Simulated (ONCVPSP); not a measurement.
Pseudopotential generation for Cd: ONCV, PBE, scalar-relativistic.

Cd (Z = 48), optimised norm-conserving Vanderbilt (ONCV), made with ONCVPSP 4.0.1 (PBE, scalar-relativistic). Core [Ar] 3d10, reference 4s2 4p6 4d10 5s2. Waves: 4s+5s: rc 1.55 bohr, ncon 5, nbas 8, qcut 6.7 1/bohr, 2 projectors; 4p: rc 1.40 bohr, ncon 4, nbas 9, qcut 11.8 1/bohr, 2 projectors, debl 3.9 Ha; 4d: rc 1.40 bohr, ncon 4, nbas 9, qcut 13.2 1/bohr, local. Local part: the d channel. Core correction: none.

All-electron outer shells of the reference configuration (PBE, scalar-relativistic, ld1.x):

| shell | level (eV) | outermost node (bohr) | outermost maximum (bohr) |
| --- | --- | --- | --- |
| 3d | -393.64 | – | 0.27 |
| 4s | -105.92 | 0.43 | 0.79 |
| 4p | -66.97 | 0.43 | 0.84 |
| 4d | -11.73 | 0.42 | 0.98 |
| 5s | -5.66 | 1.07 | 2.35 |

Q: Estimate the cutoffs (Ha) at which the residual kinetic energy of the hardest occupied pseudo-wave falls to 1 and 0.1 mHa per electron.

A: 41 Ha and 64 Ha.

Q: What does a ghost test show?

A: No bound ghost flagged; GHOST(+) flagged for s at 261.5 eV.

Q: Tests: 4s2 4p6 4d10 5s1; 4s2 4p6 4d10 5s0; 4s2 4p6 4d9 5s0; 4s2 4p6 4d10 5s1 5p1. Which has the largest error in its energy relative to the reference configuration, and how large is it?

A: 4s2 4p6 4d9 5s0, with -8.8 meV (all-electron minus pseudo) on +64.41 eV.

Timing: the ONCVPSP run behind this took 3.9 s (wall time) on one thread (processor not recorded).
